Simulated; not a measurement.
The numbers below are computed, except where a source is named.
C III, configuration [He] 2s2 (the NIST ground configuration).

Level of theory: scalar-relativistic Kohn-Sham, r2SCAN, spin-polarised, spherical densities, finite nucleus; meta-GGA in the generalised Kohn-Sham scheme; Fermi nuclear charge, rms radius 2.4702 fm (a radial shooting solver on a logarithmic mesh with Libxc functionals).

Energy parts (hartree):
part                     energy
total                 -36.50428
kinetic                36.45394
electron-nucleus      -80.60230
Hartree                12.03730
exchange-correlation   -4.39322

Orbitals (lengths in bohr, moments of r in powers of bohr; <r^-3> diverges for s and p1/2):
1s: occ. 2; eigenvalue (hartree) -11.48225; <1/r> 5.668
2s: occ. 2; eigenvalue (hartree) -1.49520; <1/r> 1.049
2p: occ. 0; eigenvalue (hartree) -1.14521; <1/r> 0.9614; <r^-3> 2.762

The highest occupied level is 2s at -40.686 eV. The density falls to 0.001 e/bohr^3 at r = 2.79 bohr.

The calculation behind this took 0.07 s (wall time) on one thread (processor not recorded).
